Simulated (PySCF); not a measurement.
Structure from NMR data

Molecular formula: C6H6N2. Simulated spectra:

1H NMR (400 MHz, computed): δ 5.89 (m, 2H), 3.02 (d, 4H).

13C{1H} NMR (computed): δ 134.8, 120.6, 23.0.

Method: GFN2-xTB geometry, shielding tensors at PBE0/pcSseg-1 (GIAO), in PySCF 2.14 (no solvent, single conformer, fast rotation and ring inversion assumed for equivalent nuclei, non-relativistic).

References, each an isolated molecule treated in the same way: 1H, 13C against TMS.

Which of these isomers gave the spectra?
A. CCC=C(C#N)C#N
B. CC#Cc1cc[nH]n1
C. C=Nc1ccccn1
D. C=NCC#CCC#N
E. C/C(=C/C#N)CC#N
F. N#CC/C=C/CC#N

Answers

F. 

- The formula gives 5 degrees of unsaturation (no ring in the answer).
- 3 carbon signals for 6 carbons: some carbons are equivalent by symmetry or fast rotation.
- Carbon types of the structure: 2 × C, 2 × CH, 2 × CH2, which accounts for all hydrogens.
- δC 134.8: alkene CH; an sp2 carbon of a C=C bond.
- δC 120.6: nitrile carbon; this is the usual window of a C≡N carbon, which has no attached hydrogen.
- δC 23.0: allylic sp3 CH2; saturated and bonded to C and H only.
- δH 5.89: hydrogen on an alkene CH; a vinylic proton, deshielded by the sp2 carbon and the C=C anisotropy.
- δH 3.02: hydrogen on an allylic sp3 CH2; allylic position.

The others: CCC=C(C#N)C#N would give 6 carbon signals, not 3; C/C(=C/C#N)CC#N would give 6 carbon signals, not 3; C=Nc1ccccn1 would give 6 carbon signals, not 3; C=NCC#CCC#N would give 6 carbon signals, not 3; CC#Cc1cc[nH]n1 would give 6 carbon signals, not 3.

Shifts are as computed. Against solution values, carbons near 30 ppm lie about +3 ppm off and those near 130 ppm about +5 ppm. Of 1211 compounds with measured shifts, 218 miss one by over three times the rms of a fit or turn the order of signals round; such compounds aren't used in these exercises. No couplings were computed; multiplicities are counted from neighbouring protons, with m where these are inequivalent, close in shift, in a saturated or five-membered ring or joined by F or P, and br s for small geminal =CH2 splittings.

Timing: 6 timed runs behind this (PBE0/pcSseg-1 NMR shielding; inputs of 14 atoms) took 18 to 45 s of wall time each (median 22 s), on one thread of various Arm Neoverse and Intel Xeon processors (where recorded). Some hosts were shared with other jobs.
